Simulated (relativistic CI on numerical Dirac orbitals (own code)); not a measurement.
Radial Dirac CI calculation of Am³⁺: levels, rates and radial parameters.

Command:

```sh
python run_levels.py task.json out
```

Input:

```
atom Am  Z=95  charge=3  electrons=92
nucleus A=243  rms_radius_fm=5.9048
hamiltonian dirac-coulomb  breit=on  qed=on  c_scale=1
orbitals kli  potential=per-configuration
slater_scale 0.85
correlation p86
mixing on
configurations
  [Rn] 5f6
  [Rn] 5f5 6d
  [Rn] 5f4 6d2
  [Rn] 5f5 7s
end
```

Hardware: one thread of Neoverse-V1, on a shared host. Rates were computed among at most 500 levels.

(1) How large is the problem, and how long does it take?

## Answers

(1) 6792 determinants at the lowest M give 6792 levels; 43 SCF iterations in all; about 19 s of CPU and 0.35 GiB at the peak.
